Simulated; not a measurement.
Reactions of `CC(C)B(F)F`.

Computed with an electronic-structure code on PBE0-D4/def2-TZVP structures; ΔE is electronic, products minus reactants. CCSD(T)/CBS is the MP2 limit (def2-TZVPP, def2-QZVPP) plus CCSD(T) − MP2 in def2-TZVPP, frozen cores. This one scheme is used for every species. DFT in def2-TZVPP. Elements past krypton have def2 core potentials. For Hf, Se outer-core shells are correlated without core-valence functions, which leaves a few kJ/mol of doubt a bond. Scalar relativity is left out up to krypton. Each species was taken in one conformer, which may not be the lowest.

```csv
reaction,CCSD(T)/CBS(def2) (eV)
`CC(C)B(F)F` + `N=C=O` → `O=C=NB(F)F` + `CCC`,?
`CC(C)B(F)F` + `CCO` → `CCOB(F)F` + `CCC`,-1.35
`CC(C)B(F)F` + `[CH3][Al]([OH])[OH]` → `C[O][Al]([CH3])[OH]` + `CCB(F)F`,0.60
`CC(C)B(F)F` + `NB(O)O[SiH3]` → `COB(N)O[SiH3]` + `CCB(F)F`,0.52
`CC(C)B(F)F` + `COB(O)O` → `COB(F)F` + `CC(C)B(O)O`,0.00
`CC(C)B(F)F` + `CBCO` → `CBCOC` + `CCB(F)F`,0.32
`CC(C)B(F)F` + `OBS` → `CC(C)OBS` + `FBF`,0.61
`CC(C)B(F)F` + `C[Se]B(O)O` → `C[Se]B(F)F` + `CC(C)B(O)O`,?
`CC(C)B(F)F` + `[NH2][Hf]([F])([Cl])[Cl]` → `CC(C)[NH][Hf]([F])([Cl])[Cl]` + `FBF`,0.53
`CC(C)B(F)F` + H–F → `FB(F)F` + `CCC`,?
```

(1) Fill in the missing values. (Best estimate.)

Largest T1 diagnostic: 0.018, for `N=C=O`.

Answers

(1) Computed: `CC(C)B(F)F` + `N=C=O` → `O=C=NB(F)F` + `CCC`: -0.94 eV; `CC(C)B(F)F` + `C[Se]B(O)O` → `C[Se]B(F)F` + `CC(C)B(O)O`: +0.04 eV; `CC(C)B(F)F` + H–F → `FB(F)F` + `CCC`: -1.36 eV.

Wall times of runs on species here (2 to 16 atoms): PBE0-D4/def2-TZVPP single point (25 runs), 0.15 to 25 s each on 2 to 4 threads, plus one NVIDIA H100 GPU for 4 of the runs; PBE0-D4/def2-TZVP vibrational analysis (20 runs), 1.2 s to 4.2 min each on 2 to 4 threads, plus one NVIDIA H100 GPU for one of the runs. They ran on various AMD EPYC, Arm Neoverse and Intel Xeon processors (where recorded). Some hosts and some GPUs were shared, and the program was a development build.
